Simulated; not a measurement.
Results of a calculation; reference values are marked as such.
Species: Mo IV. Configuration: [Kr] 4d3 (the NIST ground configuration). Level of theory: scalar-relativistic Kohn-Sham, AM05, spin-polarised, spherical densities, finite nucleus; open shells are filled with parallel spins first (spin-orbit coupling, left out, can overturn this in heavy ions); Fermi nuclear charge, rms radius 4.4091 fm (a radial shooting solver on a logarithmic mesh with Libxc functionals).

Unscreened Slater integrals over Kohn-Sham orbitals (hartree). They are taken over the spin-up orbitals. Empty in this configuration: 5s.

\begin{tabular}{lr}
integral & value \\ \hline
F0(4d,4d) & 0.56508 \\
F2(4d,4d) & 0.28691 \\
F4(4d,4d) & 0.18846 \\
F0(4d,4p) & 0.63502 \\
F2(4d,4p) & 0.31304 \\
G1(4d,4p) & 0.38988 \\
G3(4d,4p) & 0.23840 \\
F0(4d,4s) & 0.65608 \\
G2(4d,4s) & 0.28029 \\
F0(4d,3d) & 0.76091 \\
F2(4d,3d) & 0.13732 \\
F4(4d,3d) & 0.059044 \\
G0(4d,3d) & 0.044483 \\
G2(4d,3d) & 0.049845 \\
G4(4d,3d) & 0.037453 \\
F0(4d,5s) & 0.39818 \\
G2(4d,5s) & 0.081609 \\
F0(4p,4p) & 0.74132 \\
F2(4p,4p) & 0.39049 \\
F0(4p,4s) & 0.77650 \\
G1(4p,4s) & 0.52687 \\
F0(4p,3d) & 0.96018 \\
F2(4p,3d) & 0.22165 \\
G1(4p,3d) & 0.071287 \\
G3(4p,3d) & 0.068748 \\
F0(4p,5s) & 0.41748 \\
G1(4p,5s) & 0.035971 \\
F0(4s,4s) & 0.81804 \\
F0(4s,3d) & 1.0425 \\
G2(4s,3d) & 0.085783 \\
F0(4s,5s) & 0.42307 \\
G0(4s,5s) & 0.023683 \\
F0(3d,3d) & 2.1938 \\
F2(3d,3d) & 1.0797 \\
F4(3d,3d) & 0.68574 \\
F0(3d,5s) & 0.45804 \\
G2(3d,5s) & 0.013316 \\
F0(5s,5s) & 0.33827 \\
\end{tabular}

Derived for the open shells (J is the average intra-shell exchange parameter used in DFT+U). 4d: Racah B = F2/49 - 5 F4/441 = 0.003719 hartree, C = 35 F4/441 = 0.01496 hartree, C/B = 4.02, F4/F2 = 0.657, J = (F2 + F4)/14 = 0.03395 hartree.

Timing: the run behind this took 0.14 s of wall time on one thread (processor not recorded).
